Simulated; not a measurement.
Species: N+. Configuration: [He] 2s2 2p2. Method: scalar-relativistic Kohn-Sham, PBEsol, spin-polarised, spherical densities, finite nucleus; open shells are filled with parallel spins first; Fermi nuclear charge, rms radius 2.5582 fm; computed with a radial shooting solver on a logarithmic mesh with Libxc functionals.

Normalised radial functions P(r) = r R(r), r in bohr:

r,1s up,1s down
0.02034,0.6192,0.6206
0.02779,0.8027,0.8046
0.03766,1.0153,1.0176
0.05145,1.2600,1.2628
0.07029,1.5108,1.5141
0.09603,1.7295,1.7332
0.1312,1.8604,1.8639
0.1792,1.8411,1.8438
0.2448,1.6297,1.6306
0.3345,1.2429,1.2411
0.457,0.7771,0.7733
0.6243,0.3739,0.3693
0.8529,0.1264,0.1241
1.156,0.0279,0.0272
1.579,0.0032,0.0031
2.157,0.0002,0.0001
2.947,0.0000,0.0000
4.026,0.0000,0.0000

1s up: eigenvalue -400.04 eV, 0 radial nodes, <r> = 0.231 bohr, 90 % of the charge inside 0.414 bohr. 1s down: eigenvalue -398.71 eV, 0 radial nodes, <r> = 0.230 bohr, 90 % of the charge inside 0.412 bohr.

Time and hardware: the calculation behind this took 0.11 s on one thread (processor not recorded).
